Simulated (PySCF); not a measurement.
1-fluoro-1-methoxyethene (C3H5FO), SMILES C=C(F)OC.

Coordinates come from a r2SCAN-D4/def2-SVP optimisation. The geometry has at least one imaginary mode, so it is a saddle point at that level. One conformer was computed; it need not be the lowest.

Two levels are set side by side: PBE/def2-TZVP (PySCF) and ωB97X/def2-TZVP (PySCF). Same geometry, gas phase. Differences are taken from unrounded values.

```tsv
quantity	PBE
orbital gap (eV)	5.30
highest occupied level (eV)	-5.33
lowest empty level (eV)	-0.03
dipole moment (D)	1.56
mean polarisability (bohr³)	44.5
```

Q: These are the PBE values. What does ωB97X give? (Estimate from the structure and the level; the computed values follow.)

A: 
| quantity | ωB97X | PBE minus ωB97X |
|---|---|---|
| orbital gap (eV) | 12.15 | -6.85 |
| highest occupied level (eV) | -8.93 | 3.60 |
| lowest empty level (eV) | 3.21 | -3.25 |
| dipole moment (D) | 1.52 | 0.04 |
| mean polarisability (bohr³) | 43.0 | 1.6 |

PBE's occupied levels lie high since its potential decays too fast outside the molecule; exact exchange lowers them and widens the gap. PBE's more diffuse valence density responds more strongly to a field. Differences between two approximate levels are no errors against the true value.

Rough cost on one machine, each run with all the roots and properties that it gave: ωB97X against PBE within a factor of 2.
